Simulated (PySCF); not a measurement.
## Field gradients at the hydrogen positions

Species: C7H13PS.
SMILES with atom numbers: `[CH3:1][S:2][CH2:3][P:4]1[CH:5]=[C:6]1[CH:7]([CH3:8])[CH3:9]` (hydrogens: H10, H11, H12 on C1; H13, H14 on C3; H15 on C5; H16 on C7; H17, H18, H19 on C8; H20, H21, H22 on C9)

Cartesian coordinates in Å at the GFN2-xTB level; atoms count from 1:
```xyz
22
C7H13PS angstrom
C      3.7967    0.5527   -0.7089
S      2.5994   -0.6819   -1.2827
C      1.9443   -1.1871    0.3314
P      0.9870    0.1935    1.2226
C      0.3145    1.1043   -0.2203
C     -0.5411    0.2119    0.2116
C     -1.8726   -0.4054    0.0764
C     -2.7088    0.3784   -0.9347
C     -2.5518   -0.4716    1.4453
H      4.6024    0.0560   -0.1746
H      3.2881    1.2611   -0.0578
H      4.1847    1.0579   -1.5871
H      2.7765   -1.5208    0.9541
H      1.2861   -2.0361    0.1408
H      0.5135    1.8751   -0.9292
H     -1.7321   -1.4305   -0.2916
H     -2.8554    1.3988   -0.5882
H     -2.2082    0.4087   -1.8994
H     -3.6821   -0.0899   -1.0609
H     -3.5116   -0.9766    1.3686
H     -2.7153    0.5320    1.8325
H     -1.9247   -1.0128    2.1512
```

Level: PBE0/pcSseg-1 (PySCF, non-relativistic); Q(2H) = 0.00286 b; rigid geometry, the same for H and D, with no vibrational averaging.

Question: Rank these positions by the coupling χzz of a deuteron there, largest first.
A. H16 (methine hydrogen)
B. H13 (methylene hydrogen)
C. H19 (methyl hydrogen)
D. H15 (vinylic hydrogen)

Answer: D (245 kHz), C (212 kHz), B (207 kHz), A (196 kHz).

Question: Tabulate Vzz, the asymmetry η and χzz = 234.96 MHz × Q × Vzz for every hydrogen position.

Answer: 
```tsv
atom	bonded to	bond length (Å)	Vzz (au)	η	χzz (kHz)
H10	C1	1.087	0.3140	0.03	211
H11	C1	1.088	0.3075	0.03	207
H12	C1	1.085	0.3189	0.04	214
H13	C3	1.092	0.3075	0.03	207
H14	C3	1.091	0.3103	0.05	208
H15	C5	1.066	0.3641	0.00	245
H16	C7	1.098	0.2915	0.02	196
H17	C8	1.088	0.3137	0.02	211
H18	C8	1.087	0.3144	0.02	211
H19	C8	1.087	0.3159	0.02	212
H20	C9	1.087	0.3159	0.02	212
H21	C9	1.088	0.3126	0.03	210
H22	C9	1.088	0.3121	0.03	210
```

Question: How does χzz go with the bond length over the 13 C–H bonds?

Answer: A straight-line fit has a slope of -15.0 kHz for each 0.01 Å, with a correlation coefficient of -0.99, over lengths from 1.066 to 1.098 Å. The longer bonds have the smaller couplings here.

Question: A static deuteron (I = 1) shows a doublet split by (3/2)χ, (3/4)χ(1 + η) and (3/4)χ(1 − η) with the field along z, y and x of the gradient. What are these for H22?

Answer: With |χ| = 209.7 kHz and η = 0.026: 315, 161 and 153 kHz, to first order and without motion.

Isolated species at its GFN2-xTB geometry (one conformer only). GFN2-xTB bond lengths can be off by several hundredths of an ångström, more for odd bonds, and the gradients follow them. A larger basis could move these couplings by a tenth or more.

Time and hardware: the PBE0/pcSseg-1 NMR shielding run behind this (22 atoms in its input) took 2.7 min on one thread (processor not recorded).
